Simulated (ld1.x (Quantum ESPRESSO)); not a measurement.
Pseudopotential generation for thulium (Tm): ultrasoft, LDA (PZ), scalar-relativistic.

ld1.x (Quantum ESPRESSO) 7.5 input, shortened:

```
&input
   title='Tm', zed=69., rel=1, dft='PZ', iswitch=3,
   config='[Xe] 4f12 5d1 6s0 6p0'
 /
 &inputp
   pseudotype=3, tm=.true., lloc=-1, rcloc=2.20,
   nlcc=.true., new_core_ps=.true.
 /
6
5S  1  0   2.00   0.00  1.55  1.70  0.0
6S  2  0   0.00   0.00  1.55  1.70  0.0
5P  2  1   6.00   0.00  1.85  2.25  0.0
6P  3  1   0.00   0.00  1.85  2.25  0.0
5D  3  2   1.00   0.00  2.75  3.65  0.0
5D  3  2   0.00  -0.60  2.75  3.65  0.0
 &test
   configts(1)='5s2 5p6 5d1 6s0 6p0'
 /
```

Calculated quality:

| Property | Result |
| --- | --- |
| Configuration tests | test run stopped at test 1 of 9 (negative rho) |
| Lowest eigenvalue of the overlap operator | -4.70 (d channel); it is negative, so in a basis up to 400 Ry S is not positive definite and the file is unfit for use |

A Bessel basis up to 400 Ry misses an occupied level by 1.36 Ry, so cutoffs and ghosts were not judged. Its overlap operator is not positive definite in a basis up to 400 Ry (lowest eigenvalue p -0.18, d -4.70), so the file is unfit for use: the generalised eigenproblem breaks down once the basis is large enough, and its test numbers describe a broken file.

Generation and tests took about 1.6 s on one core of a shared server CPU.
